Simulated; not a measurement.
C2H5AlClF at its PBE0-D4/def2-TZVP geometry, where that method's forces vanish. Total charge 0; spin multiplicity 1. The bonds changed during the relaxation, so this is another structure than the one it started from.

```xyz
10

C    -1.4074   -0.2765   -0.0159
C     0.0127   -0.2983   -0.4501
F     0.1300   -0.9085   -1.6296
Al    1.6400    0.2378    0.5740
Cl    0.5001    1.7003   -0.8339
H    -1.5350    0.3531    0.8631
H    -2.0796    0.0452   -0.8142
H    -1.6630   -1.3071    0.2562
H     1.3634    0.6250    2.0838
H     3.0387   -0.1711   -0.0335
```

Question: What forces (eV/Å) does r2SCAN-D4/def2-TZVPP give on these atoms in the Gaussian-basis code of the program? (Estimate.)

Answer: The calculation gave: 
```
C1  -0.088  0.009  0.015
C2   0.007 -0.068  0.412
F3   0.017 -0.180 -0.357
Al4  0.014  0.026 -0.004
Cl5  0.069  0.237 -0.041
H6  -0.002 -0.014 -0.018
H7  -0.003 -0.010  0.009
H8   0.000  0.010 -0.008
H9   0.011 -0.012 -0.023
H10 -0.024  0.002  0.015
```

Wall-clock times of runs on this molecule (10 atoms): PBE0-D4/def2-TZVPP single point, 3.3 s; r2SCAN-D4/def2-TZVPP single point, 5.5 s; PBE0-D4/def2-TZVP relaxation, 44 s; PBE0-D4/def2-TZVP vibrational analysis, 2.4 min. They ran on 4 threads of Arm Neoverse V1. The hosts were shared, and the program was a development build.
